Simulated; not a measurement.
The numbers below are computed, except where a source is named.
Ionisation ladder of uranium, from U66+ to U87+. Each ion is in the ground configuration listed by NIST, and IE = E(next ion) - E(this ion). Level of theory: Dirac Kohn-Sham, PBE, spin-unpolarised, spherical densities, point nucleus; open shells are shared between the two j in proportion to 2j + 1 (a radial shooting solver on a logarithmic mesh with Libxc functionals).

species,configuration,"IE, Delta-SCF (eV)",-e(HOMO) (eV),HOMO,"IE, NIST (eV)",kind,error (eV)
U66+,[Ar] 3d8,7822.3,7655.0,3d5/2,7730,theory,+92.3
U67+,[Ar] 3d7,7998.5,7829.3,3d5/2,7910,theory,+88.5
U68+,[Ar] 3d6,8176.1,8005.0,3d5/2,8090,theory,+86.1
U69+,[Ar] 3d5,8355.2,8182.2,3d5/2,8260,theory,+95.2
U70+,[Ar] 3d4,8535.6,8360.7,3d5/2,8650,theory,-114.4
U71+,[Ar] 3d3,8717.4,8540.5,3d5/2,8830,theory,-112.6
U72+,[Ar] 3d2,8900.4,8721.6,3d5/2,9030,theory,-129.6
U73+,[Ar] 3d1,9084.6,8904.0,3d5/2,9210,theory,-125.4
U74+,[Ar],10080.9,9653.3,3p3/2,9720,theory,+360.9
U75+,[Ne] 3s2 3p5,10248.0,9817.0,3p3/2,9870,theory,+378.0
U76+,[Ne] 3s2 3p4,10415.5,9981.1,3p3/2,10040,theory,+375.5
U77+,[Ne] 3s2 3p3,10583.2,10145.6,3p3/2,10200,theory,+383.2
U78+,[Ne] 3s2 3p2,10750.8,10310.1,3p3/2,11410,theory,-659.2
U79+,[Ne] 3s2 3p1,10918.1,10474.4,3p3/2,11600,theory,-681.9
U80+,[Ne] 3s2,12042.5,11959.9,3s1/2,11990,theory,+52.5
U81+,[Ne] 3s1,12208.1,12125.1,3s1/2,12160,theory,+48.1
U82+,[Ne],26653,25104,2p3/2,25260,theory,+1393.0
U83+,[He] 2s2 2p5,27111,25547,2p3/2,25680,theory,+1431.2
U84+,[He] 2s2 2p4,27571,25991,2p3/2,26150,theory,+1421.2
U85+,[He] 2s2 2p3,28032,26436,2p3/2,26590,theory,+1442.4
U86+,[He] 2s2 2p2,28494,26883,2p3/2,31060,theory,-2565.8
U87+,[He] 2s2 2p1,28955,27329,2p3/2,31640,theory,-2684.8

Reference values: NIST Atomic Spectra Database (exp. = measured, semi-emp. = semi-empirical, theory = theoretical value adopted there). The ionisation energy per charge of the ion left behind rises most, in proportion, at U82+ ([Ne]), from 148.88 to 321.12 eV. Spin polarisation and multiplet splitting are left out, so open shells lie too high by an amount that depends on their filling. Sharing an open shell by 2j + 1 raises it above the true ground level by a part of the spin-orbit splitting, which enters the differences from NIST. Nuclear size, the Breit interaction and QED, all absent here, shift the 1s and 2s values of heavy ions.

Beside tabulated values, note that spin-unpolarised runs miss the spin-polarisation part of the exchange energy of open shells.

Time and hardware: 23 timed runs behind this needed 0.02 to 0.08 s of wall time each (median 0.05 s), on one thread (processor not recorded).
